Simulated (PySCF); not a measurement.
Species: C₁₀H₁₃FO.
InChI=1S/C10H13FO/c1-3-5-10(4-2)6-7-12-8-9(10)11/h8H,4,6-7H2,1-2H3/t10-/m0/s1

The closed-shell ground state was solved at several levels (PySCF, density fitting, gas phase, non-relativistic). Geometry: PBE0-D3(BJ)/def2-SVP, one conformer, isolated molecule.

```
          level  basis functions  total energy (Eh)  HOMO (eV)  LUMO (eV)  gap (eV)  dipole (D)
    B3LYP/pcJ-1              454          -563.8904      -5.98       0.44      6.42        2.24
  PBE0/pcSseg-1              269          -563.1603      -6.21       0.67      6.88        2.30
B3LYP/def2-SVPD              350          -563.4879      -6.08       0.17      6.25        2.24
```

Q: Estimate the row for wB97X-D/pcSseg-1, a basis of 269 functions; the other rows only guide the guess.

A: Total energy -563.6172 Eh, HOMO -8.06 eV, LUMO 2.45 eV, gap 10.51 eV, dipole 2.34 D.

Q: Over all these levels, which gives the widest orbital gap and which the narrowest?

A: wB97X-D/pcSseg-1 (range-separated hybrid) has the widest, 10.51 eV, and B3LYP/def2-SVPD (global hybrid, 20 % exact exchange) the narrowest, 6.25 eV. Functional and basis both differ between the two, so the spread mixes both effects.

Q: How far do the dipole and the HOMO energy spread over the levels?

A: The dipole runs from 2.24 to 2.34 D (mean 2.28 D) and the HOMO from -8.06 to -5.98 eV.

The pairwise dispersion term of wB97X-D wasn't added to the energies; at a given geometry it leaves orbitals and properties as they are.

Wall times with 25 atoms in the input: wB97X-D/pcSseg-1 NMR shielding, 1.9 min; PBE0/pcSseg-1 NMR shielding, 2.2 min; TDDFT B3LYP/def2-SVPD, 3.2 min; B3LYP/pcJ-1 indirect spin-spin coupling, 5.4 min. They ran on 2 threads of Intel Xeon at 2.7 GHz. The times give a sense of scale, and aren't a controlled comparison. The hosts were shared with other jobs, which can slow a run.
